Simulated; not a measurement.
In, configuration [Kr] 4d10 5p1 6p2 (not the ground configuration).

All-electron calculation, scalar-relativistic Kohn-Sham, LDA (Slater exchange, Perdew-Zunger correlation), spin-unpolarised, spherical densities, finite nucleus; Fermi nuclear charge, rms radius 4.6156 fm. Program: a radial shooting solver on a logarithmic mesh with Libxc functionals.

Energy parts (eV):
| part | energy |
|---|---|
| total | -159878.456 |
| kinetic | 166589.373 |
| electron-nucleus | -386180.941 |
| Hartree | 63900.753 |
| exchange-correlation | -4187.641 |

Orbitals (lengths in bohr, moments of r in powers of bohr; <r^-3> diverges for s and p1/2; r(90%) holds 90 % of the orbital's charge):
| orbital | occ. | eigenvalue (eV) | <r^2> | r(90%) | <r^-3> | <r^4> |
|---|---|---|---|---|---|---|
| 1s | 2 | -27731.13 | 0.001197 | 0.0534 | - | 3.730e-06 |
| 2s | 2 | -4162.814 | 0.01951 | 0.199 | - | 0.0006534 |
| 2p | 6 | -3740.035 | 0.01537 | 0.183 | 4369 | 0.0004687 |
| 3s | 2 | -798.6940 | 0.1395 | 0.514 | - | 0.02972 |
| 3p | 6 | -660.2051 | 0.1402 | 0.523 | 799.6 | 0.03150 |
| 3d | 10 | -444.4645 | 0.1252 | 0.512 | 109.9 | 0.02909 |
| 4s | 2 | -130.9402 | 0.8138 | 1.23 | - | 0.9925 |
| 4p | 6 | -89.5258 | 0.9708 | 1.36 | 141.7 | 1.475 |
| 4d | 10 | -29.9846 | 1.616 | 1.82 | 12.65 | 4.868 |
| 5p | 1 | -9.6195 | 9.438 | 4.27 | 12.44 | 142.6 |
| 6p | 2 | -1.8141 | 65.55 | 10.9 | 1.833 | 6185 |

The highest occupied level is 6p at -1.814 eV. The electron density at the nucleus is 1.787e+05 e/bohr^3 (large components only). Summed over all electrons, <r^2> = 166.7 bohr^2, which gives a Langevin (diamagnetic) susceptibility term of -132 x 10^-6 cm^3/mol.

Time and hardware: the run behind this took 0.11 s (wall time) on one thread (processor not recorded).
